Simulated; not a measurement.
Values are calculated unless marked as measured or tabulated.
Effect of the nuclear size on neutral darmstadtium, [Rn] 5f14 6d9 7s1. Code: a radial shooting solver on a logarithmic mesh with Libxc functionals. Model: Dirac Kohn-Sham, LDA (Slater exchange, Perdew-Wang correlation), spin-unpolarised, spherical densities, finite nucleus; open shells are shared between the two j in proportion to 2j + 1; Fermi nuclear charge, rms radius 6.05 fm. The rms radius is varied about that value; shifts are against it.

\begin{tabular}{lrrrrrrrrr}
rms radius (fm) & total energy shift (eV) & density at nucleus (e/bohr^3) & 1s1/2 shift (meV) & 2s1/2 shift (meV) & 6s1/2 shift (meV) & 6p1/2 shift (meV) & 7s1/2 shift (meV) & 6d5/2 shift (meV) & 7p1/2 (empty) shift (meV) \\ \hline
5.096 & -651 & 3.379e+07 & -234000 & -48800 & -235 & -31.2 & -24.2 & 4.42 & -0.807 \\
5.5801 & -323 & 3.119e+07 & -116000 & -24200 & -116 & -15.5 & -12.0 & 2.19 & -0.402 \\
6.0522 & 0 & 2.903e+07 & 0.000 & 0.000 & 0.000 & 0.000 & 0.000 & 0.000 & 0.000 \\
6.488 & 301 & 2.73e+07 & 108000 & 22500 & 108 & 14.5 & 11.2 & -2.04 & 0.378 \\
7.1658 & 775 & 2.5e+07 & 279000 & 57800 & 278 & 37.4 & 28.7 & -5.26 & 0.978 \\
\end{tabular}

Slopes of the eigenvalues against <r^2> in GHz/fm^2, as finite differences over the two radii next to the reference (eigenvalue slopes, not the field-shift constants of lines): 1s1/2 4960000, 2s1/2 1030000, 6s1/2 4960, 6p1/2 663, 7s1/2 512, 6d5/2 -93.5, 7p1/2 (empty) 17.2.

Cost: 5 timed runs behind this took 0.22 to 0.23 s of wall time each (median 0.22 s), on one thread (processor not recorded).
